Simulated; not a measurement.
Stepwise reaction of `CN([SiH2]O)[SiH](F)F` with hydrogen, as a gas-phase model of exchange steps in deposition or etching. ΔE in kJ/mol.

Program: an electronic-structure code. Geometries: PBE0-D4/def2-TZVP. ΔE: electronic, gas phase. CBS: MP2 limit from def2 TZ/QZ plus the TZ coupled-cluster correction, frozen cores. This one scheme is used for every species. Functionals use def2-TZVPP. B3LYP here is the variant with VWN-RPA as its local correlation; programs differ in this. One conformer a species, not always the lowest.

| step | reaction | PBE-D4 | B3LYP-D4 | ωB97M-V | CCSD(T)/CBS |
| --- | --- | --- | --- | --- | --- |
| 2 | `CN([SiH2]O)[SiH2]F` + H₂ → `CN([SiH3])[SiH2]O` + H–F | 130.3 | 139.0 | 139.9 | 136.6 |

(1) Give the row of step 1, `CN([SiH2]O)[SiH](F)F` + H₂ → `CN([SiH2]O)[SiH2]F` + H–F. (Estimate.)

(2) By hand: ΔE of the 2 steps together at CCSD(T)/CBS.

Answers

(1) The calculation gave: 
```tsv
step	reaction	PBE-D4	B3LYP-D4	ωB97M-V	CCSD(T)/CBS
1	`CN([SiH2]O)[SiH](F)F` + H₂ → `CN([SiH2]O)[SiH2]F` + H–F	130.4	139.4	140.7	137.0
```

(2) (137.0) + (136.6) = 273.6 kJ/mol, or 136.8 kJ/mol a step.

In ΔE the steps differ by no more than 0.4 kJ/mol. All are uphill at CCSD(T)/CBS. PBE-D4 differs from CCSD(T)/CBS by -6.6 to -6.3 kJ/mol a step. Isolated molecules leave out the surface, adducts and barriers. Largest T1 diagnostic: 0.012.

Wall-clock times of runs on species here (2 to 14 atoms): B97M-V/def2-TZVPP single point (3 runs), 0.15 to 7.5 s each on 2 threads, plus one NVIDIA H100 GPU for one of the runs; PBE0-D4/def2-TZVP relaxation (5 runs), 0.15 s to 2.4 min each on 2 threads, plus one NVIDIA H100 GPU for 3 of the runs. The processor was AMD EPYC 7R13 (where recorded). Some hosts and some GPUs were shared with other jobs. The program was a development build.
